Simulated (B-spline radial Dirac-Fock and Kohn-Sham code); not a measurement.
# X-ray form factors of lawrencium in several charge states

These are calculated numbers from an atomic code on a B-spline grid; the model is configuration-average Dirac-Fock orbitals.

Configurations: Lr⁹²⁺ [Ne] 3s1; Lr⁹⁴⁺ [He] 2s2 2p5; Lr⁹⁹⁺ [He] 2s2; Lr¹⁰¹⁺ 1s2; Lr¹⁰²⁺ 1s1. The first column is f₀ of Lr⁹²⁺, the others are differences from it.

| s (Å⁻¹) | Lr⁹²⁺ | Δ Lr⁹⁴⁺ | Δ Lr⁹⁹⁺ | Δ Lr¹⁰¹⁺ | Δ Lr¹⁰²⁺ |
| --- | --- | --- | --- | --- | --- |
| 0 | 11.000 | -2.000 | -7.000 | -9.000 | -10.000 |
| 0.05 | 10.999 | -2.000 | -6.999 | -8.999 | -9.999 |
| 0.1 | 10.997 | -1.999 | -6.998 | -8.997 | -9.997 |
| 0.15 | 10.994 | -1.997 | -6.995 | -8.994 | -9.994 |
| 0.2 | 10.989 | -1.995 | -6.991 | -8.990 | -9.990 |
| 0.25 | 10.984 | -1.992 | -6.986 | -8.984 | -9.984 |
| 0.3 | 10.976 | -1.988 | -6.980 | -8.977 | -9.976 |
| 0.35 | 10.968 | -1.984 | -6.973 | -8.968 | -9.968 |
| 0.4 | 10.958 | -1.979 | -6.964 | -8.958 | -9.958 |
| 0.45 | 10.947 | -1.973 | -6.955 | -8.948 | -9.947 |
| 0.5 | 10.935 | -1.967 | -6.945 | -8.935 | -9.935 |
| 0.6 | 10.906 | -1.953 | -6.920 | -8.907 | -9.907 |
| 0.7 | 10.873 | -1.937 | -6.892 | -8.874 | -9.873 |
| 0.8 | 10.834 | -1.918 | -6.860 | -8.836 | -9.835 |
| 0.9 | 10.791 | -1.897 | -6.823 | -8.794 | -9.792 |
| 1 | 10.744 | -1.874 | -6.783 | -8.747 | -9.745 |
| 1.1 | 10.692 | -1.848 | -6.739 | -8.695 | -9.693 |
| 1.2 | 10.635 | -1.821 | -6.692 | -8.639 | -9.637 |
| 1.4 | 10.511 | -1.762 | -6.587 | -8.516 | -9.513 |
| 1.6 | 10.371 | -1.697 | -6.470 | -8.378 | -9.374 |
